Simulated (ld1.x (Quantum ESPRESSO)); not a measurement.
Plane-wave convergence, TM potential for Np

```json
{
  "Element": "neptunium",
  "Generator": "ld1.x (Quantum ESPRESSO) 7.5",
  "Type": "norm-conserving Troullier–Martins (Kleinman–Bylander form)",
  "Functional": "PBE",
  "Relativity": "scalar-relativistic",
  "Frozen core": "[Xe] 4f14 5d10",
  "Valence charge": "15",
  "Reference configuration": "5f3.5 6s2 6p6 6d1.5 7s2 7p0",
  "Partial waves": "6s (bound): rc 1.75 bohr; 6p (bound): rc 1.80 bohr; 6d (bound): rc 2.55 bohr; 5f (bound): rc 1.30 bohr",
  "Local potential": "all-electron potential smoothed inside 1.95 bohr (lloc = -1)",
  "Core correction": "a·sin(br)/r model core inside 1.15 bohr"
}
```

Occupied shells without a wave of their own: 7s. They enter only through the test configuration that unscreens the potential, and ld1.x also counts them in the model core charge.

The pseudo-atom Hamiltonian at the reference potential is diagonalised in spherical Bessel functions j_l(qr) that vanish at 20 bohr, with q² up to the cutoff. All-electron valence levels (Ry): 6s -3.7776, 7s -0.3309, 6p -1.8426, 7p -0.0867, 6d -0.1960, 5f -0.4298.

Task: How do the lowest levels (Ry) of each channel move with the cutoff, and are there ghosts?

Result:

| cutoff (Ry) | s #1 | s #2 | s #3 | p #1 | p #2 | d #1 | d #2 | f #1 | f #2 | Σ f·Δε (mRy) |
| --- | --- | --- | --- | --- | --- | --- | --- | --- | --- | --- |
| 8 | -3.4485 | -0.3249 | -0.0018 | -1.7639 | -0.0844 | -0.1900 | 0.0498 | 0.0960 | 0.2024 | 3038.4 |
| 15 | -3.6782 | -0.3348 | -0.0027 | -1.7927 | -0.0861 | -0.1956 | 0.0494 | 0.0959 | 0.2012 | 2377.5 |
| 25 | -3.7544 | -0.3387 | -0.0031 | -1.8369 | -0.0879 | -0.1960 | 0.0494 | 0.0958 | 0.1995 | 1951.6 |
| 40 | -3.7693 | -0.3497 | -0.0053 | -1.8399 | -0.0881 | -0.1960 | 0.0494 | 0.0952 | 0.1864 | 1879.6 |
| 60 | -3.7763 | -0.3539 | -0.0061 | -1.8425 | -0.0884 | -0.1960 | 0.0494 | -0.1196 | 0.0968 | 1089.9 |
| 90 | -3.7775 | -0.3543 | -0.0061 | -1.8426 | -0.0884 | -0.1960 | 0.0494 | -0.3893 | 0.0964 | 141.8 |
| 120 | -3.7776 | -0.3543 | -0.0061 | -1.8427 | -0.0884 | -0.1960 | 0.0494 | -0.4279 | 0.0964 | 6.4 |
| 180 | -3.7776 | -0.3543 | -0.0061 | -1.8427 | -0.0884 | -0.1960 | 0.0494 | -0.4297 | 0.0964 | 0.2 |
| 400 | -3.7776 | -0.3543 | -0.0061 | -1.8427 | -0.0884 | -0.1960 | 0.0494 | -0.4297 | 0.0964 | 0.0 |

Result: no extra level below or beside the all-electron valence levels (s, p, d, f tested); 10 mRy is reached at 120 Ry and 1 mRy at 140 Ry.

The potential misses its own reference levels by up to 0.3 eV. ld1.x takes every shell without a wave as core, so the model core holds the 7s electrons as well and exchange and correlation see them twice. This cancels in the reference configuration, but the file is broken for other ones, and its errors say nothing about a proper core correction. 1 of 7 tests not solved or not reliable.

The calculation behind this took 5.5 s of wall time on one thread (processor not recorded).
